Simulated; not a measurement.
Values are calculated unless marked as measured or tabulated.
Nd V, 56 electrons, occupied as [Xe] 4f2.

Level of theory: scalar-relativistic Kohn-Sham, exchange-only B88, spin-polarised, spherical densities, point nucleus; open shells are filled with parallel spins first (spin-orbit coupling, left out, can overturn this in heavy ions) (a radial shooting solver on a logarithmic mesh with Libxc functionals).

Energy parts (hartree):
| part | energy |
|---|---|
| total | -9618.9265 |
| kinetic | 10241.7989 |
| electron-nucleus | -23264.2829 |
| Hartree | 3621.7402 |
| exchange | -218.1826 |

Orbitals (lengths in bohr, moments of r in powers of bohr; r(max) is where P^2 peaks):
orbital	occ.	eigenvalue (hartree)	r(max)
1s up	1	-1597.064	0.01510
1s down	1	-1597.064	0.01510
2s up	1	-259.8704	0.08550
2s down	1	-259.8702	0.08550
2p up	3	-232.5011	0.06892
2p down	3	-232.5009	0.06892
3s up	1	-57.89743	0.2438
3s down	1	-57.87142	0.2438
3p up	3	-49.26860	0.2388
3p down	3	-49.24274	0.2388
3d up	5	-37.29096	0.1961
3d down	5	-37.27091	0.1961
4s up	1	-13.01807	0.5641
4s down	1	-12.94771	0.5640
4p up	3	-10.17761	0.5884
4p down	3	-10.10715	0.5882
4d up	5	-6.13605	0.6152
4d down	5	-6.06590	0.6149
5s up	1	-3.02076	1.280
5s down	1	-2.98195	1.286
5p up	3	-2.26550	1.424
5p down	3	-2.23607	1.432
4f up	2	-1.80524	0.6359
4f down	0	-1.74108	0.6364

The highest occupied level is 4f up at -49.123 eV. The density falls to 0.001 e/bohr^3 at r = 3.24 bohr.

The calculation behind this took 0.23 s of wall time on one thread (processor not recorded).
